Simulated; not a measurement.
All-electron atom: neutral copernicium in [Rn] 5f14 6d10 7s2 (a chosen configuration; the ground configuration is not known).

Method: scalar-relativistic Kohn-Sham, LDA (Slater exchange, VWN5 correlation), spin-polarised, spherical densities, finite nucleus; Fermi nuclear charge, rms radius 6.07 fm (estimated from 0.836 A^(1/3) + 0.57 fm); hard spherical wall at 20 bohr; computed with a radial shooting solver on a logarithmic mesh with Libxc functionals.

Energy parts (hartree):
total: -46886.9696
kinetic: 62011.0604
electron-nucleus: -124955.6306
Hartree: 16718.5217
exchange-correlation: -660.9211

Orbitals (lengths in bohr, moments of r in powers of bohr; r(max) is where P^2 peaks):
| orbital | occ. | eigenvalue (hartree) | <r^4> | <r^2> | <1/r> | r(max) |
|---|---|---|---|---|---|---|
| 1s | 2 | -7056.174 | 6.236e-08 | 0.0001408 | 186.9 | 0.005277 |
| 2s | 2 | -1436.199 | 7.589e-06 | 0.002047 | 44.13 | 0.03432 |
| 2p | 6 | -1079.780 | 9.219e-06 | 0.002131 | 31.37 | 0.03186 |
| 3s | 2 | -384.6432 | 0.0002705 | 0.01333 | 15.72 | 0.09941 |
| 3p | 6 | -289.5659 | 0.0004019 | 0.01601 | 12.28 | 0.1080 |
| 3d | 10 | -231.6966 | 0.0003246 | 0.01369 | 11.04 | 0.08950 |
| 4s | 2 | -109.5851 | 0.005052 | 0.05955 | 6.873 | 0.2204 |
| 4p | 6 | -78.81909 | 0.008229 | 0.07552 | 5.578 | 0.2469 |
| 4d | 10 | -56.81830 | 0.01002 | 0.08148 | 4.988 | 0.2497 |
| 4f | 14 | -36.37313 | 0.009105 | 0.07364 | 4.628 | 0.2102 |
| 5s | 2 | -28.26145 | 0.07288 | 0.2293 | 3.261 | 0.4389 |
| 5p | 6 | -17.99352 | 0.1339 | 0.3087 | 2.661 | 0.5033 |
| 5d | 10 | -9.98583 | 0.2307 | 0.3971 | 2.270 | 0.5538 |
| 5f | 14 | -2.67262 | 0.5754 | 0.5858 | 1.829 | 0.6130 |
| 6s | 2 | -5.00347 | 1.282 | 0.9564 | 1.478 | 0.8711 |
| 6p | 6 | -2.26019 | 3.381 | 1.522 | 1.131 | 1.060 |
| 6d | 10 | -0.30626 | 24.26 | 3.611 | 0.7451 | 1.391 |
| 6f | 0 | 0.05913 | 40470 | 188.7 | 0.07778 | 14.06 |
| 7s | 2 | -0.35099 | 74.87 | 6.854 | 0.5184 | 2.071 |
| 7p | 0 | -0.03524 | 1219 | 24.75 | 0.2797 | 3.394 |
| 7d | 0 | 0.03725 | 30500 | 158.0 | 0.09018 | 12.80 |

The highest occupied level is 6d at -8.334 eV. Summed over all electrons, <r^2> = 78.04 bohr^2, which gives a Langevin (diamagnetic) susceptibility term of -61.8 x 10^-6 cm^3/mol. The electron density at the nucleus is 4.034e+07 e/bohr^3 (large components only). The density falls to 0.001 e/bohr^3 at r = 4.29 bohr.

The run behind this took 0.37 s of wall time on one thread (processor not recorded).
